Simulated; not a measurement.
All-electron atom: neutral flerovium in [Rn] 5f14 6d10 7s2 7p2 (a chosen configuration; the ground configuration is not known). Calculated with a radial shooting solver on a logarithmic mesh with Libxc functionals: scalar-relativistic Kohn-Sham, r2SCAN, spin-polarised, spherical densities, finite nucleus; open shells are filled with parallel spins first (spin-orbit coupling, left out, can overturn this in heavy ions); meta-GGA in the generalised Kohn-Sham scheme; Fermi nuclear charge, rms radius 6.1 fm (estimated from 0.836 A^(1/3) + 0.57 fm).

Unscreened Slater integrals over Kohn-Sham orbitals (cm^-1). They are taken over the spin-up orbitals.

integral    value
F0(7p,7p)   56734
F2(7p,7p)   30193
F0(7p,7s)   66992
G1(7p,7s)   31209
F0(7p,6d)   70721
F2(7p,6d)   22317
G1(7p,6d)   10131
G3(7p,6d)  7863.6
F0(7p,6p)   72842
F2(7p,6p)   15204
G0(7p,6p)  2168.3
G2(7p,6p)  3000.6
F0(7s,7s)   89770
F0(7s,6d)  102200
G2(7s,6d)   34128
F0(7s,6p)  109410
G1(7s,6p)   12708
F0(6d,6d)  127750
F2(6d,6d)   67774
F4(6d,6d)   45491
F0(6d,6p)  146030
F2(6d,6p)   72296
G1(6d,6p)   81806
G3(6d,6p)   51663
F0(6p,6p)  177930
F2(6p,6p)   97529

Derived for the open shells (J is the average intra-shell exchange parameter used in DFT+U). 7p: J = F2/5 = 6039 cm^-1.

Time and hardware: the calculation behind this took 0.31 s of wall time on one thread (processor not recorded).
